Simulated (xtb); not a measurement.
The aim was a calculation of CH$_{3}$AlF$_{2}$, charge +1, doublet, at a GFN2-xTB geometry (such geometries of metal compounds can be far from the true shape) (a state made from the parent by changing its charge; the spin is typed, not shown lowest) with GFN2-xTB (xtb 6.7.1).

Here is a job for xtb.
```
$ xtb mol.xyz --gfn 2 --chrg 1 --uhf 1 --json

# file mol.xyz
7

Al    0.31336843    0.25183040    0.01002339
C    -2.82370718   -2.19088322   -0.11447203
H    -2.18089804   -3.74900426   -1.32361834
H    -4.31390711   -0.99162326   -0.91696717
H    -3.08703640   -2.74484640    1.86718184
F    -0.29379759    3.04932840   -1.09286722
F     2.78827485   -1.12077527    1.19619297
```

Output, abridged:

```
   ID    Z sym.   atoms
    1   13 Al     1
    2    6 C      2
    3    1 H      3-5
    4    9 F      6, 7

           -------------------------------------------------
          |                Calculation Setup                |
           -------------------------------------------------

molecular fragmentation (1/2 indicates fragments):
1222222
# atoms in fragment 1/2:     1     6
 fragment masses (1/2) :       26.98       53.03
CMA distance (Bohr)    :   0.592
constraining FC (au)   :  0.0500

           -------------------------------------------------
          |                 G F N 2 - x T B                 |
           -------------------------------------------------

          ...................................................
          :                      SETUP                      :
          :.................................................:
          :  # basis functions                  25          :
          :  # atomic orbitals                  24          :
          :  # shells                           12          :
          :  # electrons                        23          :
          :  max. iterations                   250          :
          :  Hamiltonian                  GFN2-xTB          :
          :  restarted?                      false          :
          :  GBSA solvation                  false          :
          :  PC potential                    false          :
          :  electronic temp.          300.0000000     K    :
          :  accuracy                    1.0000000          :
          :  -> integral cutoff          0.2500000E+02      :
          :  -> integral neglect         0.1000000E-07      :
          :  -> SCF convergence          0.1000000E-05 Eh   :
          :  -> wf. convergence          0.1000000E-03 e    :
          :  Broyden damping             0.4000000          :
          :  net charge                          1          :
          :  unpaired electrons                  1          :
          ...................................................

 iter      E             dE          RMSdq      gap      omega  full diag
   1    -12.3479465 -0.123479E+02  0.125E+01    1.22       0.0  T
   2      3.9154754  0.162634E+02  0.283E+01    0.13       1.0  T
   3    -12.5537945 -0.164693E+02  0.846E+00    0.80       1.0  T
   4    -12.0931151  0.460679E+00  0.858E+00    0.93       1.0  T
   5    -12.5269143 -0.433799E+00  0.695E+00    0.70       1.0  T
[...]
         :: total energy             -13.056911289292 Eh    ::
[...]
                  HL-Gap            0.0072129 Eh            0.1963 eV
             Fermi-level           -0.5975969 Eh          -16.2614 eV

     #   Z          covCN         q      C6AA      α(0)
     1  13 Al       0.001     0.818   456.337    55.339
     2   6 C        0.000    -0.135    55.273    13.067
     3   1 H        0.000     0.248     2.205     2.715
     4   1 H        0.000     0.255     2.140     2.675
     5   1 H        0.000     0.248     2.203     2.714
     6   9 F        0.000    -0.217    11.834     4.007
     7   9 F        0.000    -0.217    11.835     4.007

 Mol. C6AA /au·bohr⁶  :       1494.299841
 Mol. C8AA /au·bohr⁸  :      81297.796509
 Mol. α(0) /au        :         84.523670

Wiberg/Mayer (AO) data.
largest (>0.10) Wiberg bond orders for each atom

 ---------------------------------------------------------------------------
     #   Z sym  total        # sym  WBO       # sym  WBO       # sym  WBO
 ---------------------------------------------------------------------------
     1  13 Al   1.260 --     6 F    0.482     7 F    0.481     2 C    0.249
     2   6 C    2.377 --     3 H    0.713     5 H    0.712     4 H    0.703
                             1 Al   0.249
     3   1 H    0.906 --     2 C    0.713
     4   1 H    0.901 --     2 C    0.703
     5   1 H    0.906 --     2 C    0.712
     6   9 F    0.482 --     1 Al   0.482
     7   9 F    0.481 --     1 Al   0.481
 ---------------------------------------------------------------------------

Topologies differ in total number of bonds
Writing topology from bond orders to xtbtopo.mol

molecular dipole:
                 x           y           z       tot (Debye)
 q only:       -4.370      -3.368      -0.184
   full:       -4.369      -3.369      -0.183      14.031
molecular quadrupole (traceless):
                xx          xy          yy          xz          yz          zz
 q only:       13.413      28.539      -1.946      -2.907       6.288     -11.468
  q+dip:       13.157      28.186      -1.924      -2.933       6.254     -11.233
   full:       12.901      29.648      -3.191      -4.219       7.912      -9.710

           -------------------------------------------------
          | TOTAL ENERGY              -13.056911289292 Eh   |
          | GRADIENT NORM               0.109733386319 Eh/α |
          | HOMO-LUMO GAP               0.196273342043 eV   |
           -------------------------------------------------

normal termination of xtb
```

Question: Find the mistake and give the fix.

Answer: Coordinates in bohr were typed where the program reads ångström. The run ends without an error, but with the wrong result: -13.05691 Eh against -13.80032 Eh for the correct input (466.5 kcal/mol). Signs: gap 0.20 eV in place of 4.55 eV; gradient norm 0.110 Eh/bohr in place of 0.000 Eh/bohr. Mend: convert the coordinates to ångström or declare the unit.
```diff
-Al    0.31336843    0.25183040    0.01002339
-C    -2.82370718   -2.19088322   -0.11447203
-H    -2.18089804   -3.74900426   -1.32361834
-H    -4.31390711   -0.99162326   -0.91696717
-H    -3.08703640   -2.74484640    1.86718184
-F    -0.29379759    3.04932840   -1.09286722
-F     2.78827485   -1.12077527    1.19619297
+Al     0.16582743     0.13326291     0.00530415
+C     -1.49424149    -1.15936547    -0.06057599
+H     -1.15408154    -1.98388762    -0.70042866
+H     -2.28282133    -0.52474443    -0.48523813
+H     -1.63358931    -1.45251016     0.98807008
+F     -0.15547099     1.61363510    -0.57832043
+F      1.47549151    -0.59308873     0.63299806
```
